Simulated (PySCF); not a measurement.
## Ionisation energy of Ds¹⁰²⁺ by level of theory

Ds¹⁰²⁺ [He] 2s2 2p4 [2p1/2^2 2p3/2^2, M_J = 2] → Ds¹⁰³⁺ [He] 2s2 2p3 [2p1/2^2 2p3/2^1, M_J = 3/2], as a difference of total energies. Calculation: PySCF 2.14, in an uncontracted even-tempered set (15 s from 120 bohr⁻², ratio 2.4; 14 p from 160 bohr⁻², ratio 2.4; 5 d from 510 bohr⁻², ratio 2.6; 4 f from 770 bohr⁻², ratio 2.6); the two-component X2C-1e Hamiltonian. Correlated levels: nothing frozen; the 18 highest virtual spinors dropped. "Screened" scales the spin-orbit matrix elements by Boettger's factors to mimic the two-electron term; Breit and QED terms are absent.

| method | ionisation energy (eV) |
| --- | --- |
| GHF (spin-free) | 40819.8 |
| GMP2 (spin-free) | 40822.0 |
| GHF (screened spin-orbit) | 38566.9 |
| GMP2 (screened spin-orbit) | 38568.1 |

For this ion Breit and QED terms and the two-electron picture change, all absent here, outweigh the correlation shift from GHF to GMP2.

The spin-free rows relax to the high-spin LS determinant and lack the spin-orbit shift.

The labels give the starting determinants; with spin-orbit coupling the two ends relaxed to ⟨J²⟩ = 6.00, ⟨L²⟩ = 3.44, ⟨S²⟩ = 1.46 and ⟨J²⟩ = 3.75, ⟨L²⟩ = 2.71, ⟨S²⟩ = 1.48.

For comparison: 38500 ± 500 eV (theoretical estimate listed by NIST; NIST Atomic Spectra Database, ionization energies).
